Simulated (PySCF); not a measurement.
Relativistic terms along the 6-electron series

Hartree-Fock calculated with PySCF 2.14 for the closed shells 1s1/2, 2s1/2, 2p1/2, each ion in its own even-tempered s, p basis with a Gaussian nucleus. DC is four-component Dirac-Coulomb; Gaunt and Breit enter at first order (for levels, after relaxing the spinors in their mean field); X2C-1e keeps the bare 1/r₁₂; QED is absent.

```
  ion  E(DC) (hartree)  X2C-1e − DC (hartree)  Gaunt (hartree)  Breit (hartree)
Se²⁸⁺        -1652.454                 0.1859           0.8644           0.8204
Mo³⁶⁺        -2576.191                 0.3471            1.684            1.597
In⁴³⁺        -3567.700                 0.5501            2.744            2.601
La⁵¹⁺        -4924.525                 0.8718            4.447            4.216
Gd⁵⁸⁺        -6323.031                  1.253            6.465            6.131
Hf⁶⁶⁺        -8187.123                  1.841            9.516            9.030
Au⁷³⁺       -10077.609                  2.533            12.98            12.33
Ac⁸³⁺       -13266.015                  3.951            19.58            18.62
No⁹⁶⁺       -18485.340                  7.114            32.19            30.68
```

Problem. With what power of Z does each term grow between Z = 42 and Z = 102?

Solution. X2C-1e − DC: 3.40; Gaunt: 3.33; Breit: 3.33. One-electron relativistic terms scale as Z⁴α² at low Z and faster as Zα grows; two-electron ones (picture change, Gaunt, Breit) as Z³α².

Cost: 9 timed runs behind this needed 82 s to 3.1 min of wall time each (median 1.7 min), on one thread of various AMD EPYC, Arm Neoverse and Intel Xeon processors. The hosts were shared with other jobs, which can slow a run.
